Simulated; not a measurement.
Cost and result up the ladder for Au(PMe3)H (C₃H₁₀AuP) (15 atoms). The state is a singlet with charge 0. Geometry: PBE0-D4/def2-SVP.

Cartesian coordinates in Å:
```
Au 2.275 -0.284 -1.305
C 0.417 0.309 1.648
C -0.819 1.333 -0.731
C -0.864 -1.484 -0.190
P 0.246 -0.031 -0.141
H -0.565 0.418 2.135
H 0.998 1.232 1.786
H 0.971 -0.515 2.121
H -0.269 2.282 -0.652
H -1.063 1.170 -1.790
H -1.751 1.401 -0.147
H -1.107 -1.719 -1.237
H -0.342 -2.353 0.239
H -1.794 -1.302 0.370
H 3.669 -0.456 -2.105
```

The program on 4 threads of Arm Neoverse V1 on a shared host. Times are rough, and most runs start from the orbitals of an earlier one. CAM-B3LYP-D4/def2-TZVP serves as the yardstick here, not as an exact answer. Differences are given only for rows in sets of like size (and for xTB, whose basis is part of the method), since another set adds its own error. Binding counts from free atoms at the same level (Au doublet, C triplet, P quartet, H doublet; other spins of the atoms weren't run), without zero-point energy or a counterpoise term.

In the def2 sets Au takes a core potential; there is no spin–orbit coupling. B3LYP takes the VWN-RPA correlation. Correlated methods freeze 8 core orbitals; core or outer-core shells of Au are correlated, in sets that lack core-valence functions. The rows differ in basis, and correlated rows in double-zeta sets carry the largest basis error. No other spin state of charge 0 was run.

Correlated methods converge slowly with the basis, most of all in double-zeta sets.

| level | functions | binding energy per atom (eV) | difference from CAM-B3LYP-D4/def2-TZVP (eV) |
| --- | --- | --- | --- |
| PBE-D4/def2-TZVP (with forces) | 230 | 3.67 | 0.04 |
| MP2/def2-TZVP | 230 | 3.51 | -0.12 |
| CAM-B3LYP-D4/def2-TZVP | 230 | 3.63 | 0.00 |
| PBE0-D4/def2-TZVP | 230 | 3.63 | 0.00 |
| PBE-D4/def2-SVP | 142 | 3.67 | – |
| PBE0-D4/def2-SVP | 142 | 3.63 | – |
| CCSD(T)/def2-SVP | 142 | 3.43 | – |
| B3LYP-D4/def2-TZVP | 230 | 3.62 | -0.01 |
| r2SCAN-D4/def2-TZVP | 230 | 3.64 | 0.01 |

Estimate how long each takes.

PBE-D4/def2-SVP 1.6 s; PBE0-D4/def2-SVP 2.2 s; PBE-D4/def2-TZVP (with forces) 3.3 s; MP2/def2-TZVP 3.5 s; B3LYP-D4/def2-TZVP 3.9 s; PBE0-D4/def2-TZVP 4 s; CAM-B3LYP-D4/def2-TZVP 4.4 s; r2SCAN-D4/def2-TZVP 6 s; CCSD(T)/def2-SVP 39 s. On shared hardware such times vary by a factor of up to 3.
